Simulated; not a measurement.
`B[SiH2]CBr` → `BCBr` + `[SiH2]`  (silylene formation by 1,1-elimination)

Calculated with an electronic-structure code (gas phase, PBE0-D4/def2-TZVP geometries, no zero-point term in ΔE). CCSD(T)/CBS adds triple-zeta CCSD(T) − MP2 to the extrapolated MP2 energy (def2 sets, frozen cores). This one scheme is used for every species. DFT in def2-TZVPP. B3LYP here is the variant with VWN-RPA as its local correlation; programs differ in this. For Br outer-core shells are correlated without core-valence functions, which leaves a few kJ/mol of doubt a bond. Scalar relativity is left out up to krypton. Each species was taken in one conformer, which may not be the lowest. Close contacts that the SMILES don't draw, and that count in the energies: Br···B 2.32 Å in `BCBr`.

```csv
level,ΔE (kcal/mol)
PBE0-D4,46.7
B3LYP-D4,43.4
B2PLYP,42.7
CCSD(T)/def2-TZVPP,42.5
HF/def2-QZVPP,43.3
SCS-MP2/def2-QZVPP,45.2
MP2/CBS(def2),47.2
CCSD/CBS(def2),44.1
```

**Question.** What does CCSD(T)/CBS give? (Estimate.)

**Answer.** The program gave: +44.3 kcal/mol. The listed levels differ from it by 2.4, -0.9, -1.6, -1.8, -1.0, 0.9, 2.9, -0.2 kcal/mol.

Largest T1 diagnostic among the species: 0.014.

The D4 term adds +2.7 kcal/mol with B3LYP and +1.5 kcal/mol with PBE0; it sums over pairs of atoms, weighted by their polarisabilities, and B3LYP, whose exchange is more repulsive, gets the larger term. From PBE to PBE0 (25 % exact exchange), in def2-TZVPP and without D4, ΔE moves by +2.6 kcal/mol.

CCSD(T)/CBS has its own doubt, a few kJ/mol and more with outer-core shells, so smaller differences from it don't rank the levels.

Wall-clock times of runs on species here (3 to 10 atoms): PBE0-D4/def2-TZVPP single point (3 runs), 0.25 to 3.2 s each on 2 to 4 threads; CCSD(T)/def2-QZVPP single point, 2.1 s on 2 threads; CCSD(T)/def2-TZVPP single point (3 runs), 0.35 s to 2.3 min each on 2 to 4 threads; PBE0-D4/def2-TZVP vibrational analysis (2 runs), 0.9 to 34 s each on 2 threads. They ran on AMD EPYC 9R45 or Arm Neoverse V2 (where recorded). Some hosts were shared with other jobs. The program was a development build.
